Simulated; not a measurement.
Starting geometry of a relaxation: C2H8Ge2 (intended: SMILES [GeH3]/[CH]=[CH]/[GeH3]), torsions set: H5-Ge1-C2-C3 = -60 deg, C2-C3-Ge4-H10 = 0 deg.

```xyz
12

Ge     2.1005     0.4914     0.8924
C      0.2234     0.4012     0.4856
C     -0.2220    -0.3982    -0.4846
Ge    -2.0988    -0.4915    -0.8948
H      2.6034    -0.9133     1.3121
H      2.8773     0.9684    -0.3611
H      2.3267     1.4907     2.0555
H     -0.4668     1.0118     1.0590
H      0.4695    -1.0082    -1.0571
H     -2.8776     0.4608     0.0480
H     -2.5971    -1.9444    -0.6882
H     -2.3384    -0.0688    -2.3670
```
Charge 0, spin multiplicity 1.

The numbers are results of PBE/def2-TZVP, restricted, not measurements.

After 7 energy evaluations the energy has fallen by 5.31 kJ/mol and the intended bonds are there. The end point (Cs): first-order saddle, 111i cm⁻¹. The set torsions now read -59, 0°. The lowest imaginary mode moves mainly H7, H6, H5, H9, H8. The symmetry of the start probably held the run here.
Displaced along the imaginary mode, the structure relaxes by a further 4.26 kJ/mol and now the bonds are those of the previous point (now against before: another conformation, C–C–Ge–H torsions 0/120° against 0/59/61/120/121/179°). The end point (C2h): minimum. The set torsions now read -120, 0°.

Final geometry:
```xyz
12

Ge     2.1522     0.4729     0.9376
C      0.2417     0.2512     0.5732
C     -0.2419    -0.2514    -0.5721
Ge    -2.1522    -0.4731    -0.9377
H      2.5643    -0.3410     2.1901
H      2.9501    -0.0241    -0.2917
H      2.4843     1.9622     1.2071
H     -0.4540     0.5619     1.3629
H      0.4540    -0.5619    -1.3618
H     -2.9511     0.0217     0.2918
H     -2.4837    -1.9621    -1.2098
H     -2.5635     0.3427    -2.1892
```

Bonds are judged by distance (1.2 times the sum of covalent radii, 1.32 for bridging hydrogen, 1.5 where pieces are held stiffly; atoms across a flat four-ring of two O, N, S or halogen bridges, and doubly bridged s-block atoms, are not joined).
